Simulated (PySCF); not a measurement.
## Pa⁵⁸⁺: ionisation energy

Pa⁵⁸⁺ [Ar] 3d10 4s2 4p3 [4p1/2^2 4p3/2^1, M_J = 3/2] → Pa⁵⁹⁺ [Ar] 3d10 4s2 4p2 [4p1/2^2, M_J = 0], as a difference of total energies. Calculation: PySCF 2.14, in an uncontracted even-tempered set (16 s from 9.9 bohr⁻², ratio 2.8; 14 p from 13 bohr⁻², ratio 2.8; 8 d from 23 bohr⁻², ratio 2.8; 4 f from 54 bohr⁻², ratio 3); the two-component X2C-1e Hamiltonian. Correlated levels: [Ne] frozen; the 78 highest virtual spinors dropped. "Screened" scales the spin-orbit matrix elements by Boettger's factors to mimic the two-electron term; Breit and QED terms are absent.

```csv
method,ionisation energy (eV)
GHF (spin-free),3792.7
GMP2 (spin-free),3793.6
GHF (screened spin-orbit),3702.8
GMP2 (screened spin-orbit),3703.7
```

Breit and QED terms and the two-electron picture change are absent.

The spin-free rows relax to the high-spin LS determinant and lack the spin-orbit shift.

The labels give the starting determinants; with spin-orbit coupling the two ends relaxed to ⟨J²⟩ = 3.75, ⟨L²⟩ = 2.72, ⟨S²⟩ = 1.58 and ⟨J²⟩ = 0.00, ⟨L²⟩ = 1.44, ⟨S²⟩ = 1.44.

For comparison: 3709 ± 6 eV (theoretical estimate listed by NIST; NIST Atomic Spectra Database, ionization energies).
